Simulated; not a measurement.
Two members of one family (Cyclo-(X2SiCH2)n), computed with an electronic-structure code in the gas phase. The two geometries come from different levels. Binding counts from free atoms in the multiplicity of their measured ground term, without zero-point energy. A dash marks a value that wasn't run or was left out as unsound. The structures are stationary points that may keep the symmetry of their start.

First: cyclo-(H2SiCH2)2 (singlet, charge 0, PBE-D4/def2-SVP geometry).

```xyz
12

Si    1.289   -0.047   -0.332
H     2.443   -0.093    0.636
H     1.836   -0.064   -1.736
C     0.051    1.380    0.002
Si   -1.288    0.048    0.333
H    -2.446    0.093   -0.631
H    -1.830    0.064    1.739
C    -0.052   -1.380   -0.004
H    -0.149    2.040   -0.866
H     0.299    2.023    0.870
H     0.148   -2.043    0.862
H    -0.300   -2.019   -0.875
```

| level | HOMO (eV) | LUMO (eV) | gap (eV) | vertical IE (eV) | binding per atom (eV) |
| --- | --- | --- | --- | --- | --- |
| PBE-D4/def2-SVP | -6.45 | -0.46 | 5.99 | – | 3.66 |
| PBE-D4/def2-TZVP | -6.49 | -0.87 | 5.62 | 9.28 | 3.65 |
| r2SCAN-D4/def2-TZVP | -6.72 | -0.49 | 6.23 | 9.37 | 3.64 |
| PBE0-D4/def2-TZVP | -7.65 | -0.07 | 7.59 | 9.56 | 3.63 |
| ωB97X-V/def2-TZVP | -9.95 | 1.83 | 11.79 | – | 3.66 |

Second: cyclo-(F2SiCH2)4 (singlet, charge 0, r2SCAN-D4/def2-SVP geometry).

Cartesian coordinates in Å:
```
Si 0.410 -0.043 -2.076
F 0.366 0.140 -3.683
F 1.754 -0.899 -1.758
C 0.572 1.634 -1.294
Si -0.524 2.045 0.140
F -0.523 3.650 0.352
F -2.038 1.652 -0.305
C -0.153 1.234 1.768
Si 1.098 -0.133 1.805
F 2.405 0.413 1.009
F 1.570 -0.365 3.335
C 0.602 -1.771 1.083
Si -0.983 -1.870 0.131
F -2.123 -1.167 1.053
F -1.413 -3.424 -0.004
C -1.022 -1.097 -1.557
H 1.630 1.766 -1.003
H 0.355 2.377 -2.084
H 0.224 2.025 2.443
H -1.109 0.874 2.189
H 1.437 -2.123 0.451
H 0.511 -2.478 1.928
H -1.958 -0.516 -1.637
H -1.088 -1.925 -2.287
```

Question: Estimate how these quantities change from the first to the second (second minus first).

Answer: 
```json
{"level": "PBE-D4/def2-SVP", "Δ HOMO (eV)": "-1.46", "Δ LUMO (eV)": "-0.58", "Δ gap (eV)": "0.88", "Δ vertical IE (eV)": "–", "Δ binding per atom (eV)": "1.03"}
{"level": "PBE-D4/def2-TZVP", "Δ HOMO (eV)": "-1.56", "Δ LUMO (eV)": "-0.63", "Δ gap (eV)": "0.93", "Δ vertical IE (eV)": "1.04", "Δ binding per atom (eV)": "1.04"}
{"level": "r2SCAN-D4/def2-TZVP", "Δ HOMO (eV)": "-1.69", "Δ LUMO (eV)": "-0.75", "Δ gap (eV)": "0.94", "Δ vertical IE (eV)": "–", "Δ binding per atom (eV)": "1.00"}
{"level": "PBE0-D4/def2-TZVP", "Δ HOMO (eV)": "-1.88", "Δ LUMO (eV)": "-0.62", "Δ gap (eV)": "1.26", "Δ vertical IE (eV)": "1.57", "Δ binding per atom (eV)": "0.97"}
{"level": "ωB97X-V/def2-TZVP", "Δ HOMO (eV)": "-1.94", "Δ LUMO (eV)": "-0.40", "Δ gap (eV)": "1.54", "Δ vertical IE (eV)": "–", "Δ binding per atom (eV)": "0.98"}
```

Time and hardware: 23 timed runs behind this (inputs of 12 to 24 atoms) took 1.5 to 16 s of wall time each (median 6.5 s), on 2 to 4 threads of AMD EPYC 7R13 or Intel Xeon at 2.5 GHz, plus one NVIDIA H100 GPU for 11 of the runs. Among them: PBE-D4/def2-SVP single point (2 runs, 12 to 24 atoms), 1.5 to 6.5 s each on 2 to 4 threads, plus one NVIDIA H100 GPU for one of the runs; PBE0-D4/def2-TZVP single point (6 runs, 12 to 24 atoms), 3.8 to 11 s each on 2 to 4 threads, plus one NVIDIA H100 GPU for 3 of the runs; wB97X-V/def2-TZVP single point (2 runs, 12 to 24 atoms), 9.6 to 12 s each on 2 to 4 threads, plus one NVIDIA H100 GPU for one of the runs; r2SCAN-D4/def2-SVP relaxation (24 atoms), 16 s on one NVIDIA H100 GPU, with 2 threads. Each time covers all that its run computed. The hosts and some GPUs were shared, and the program was a development build.
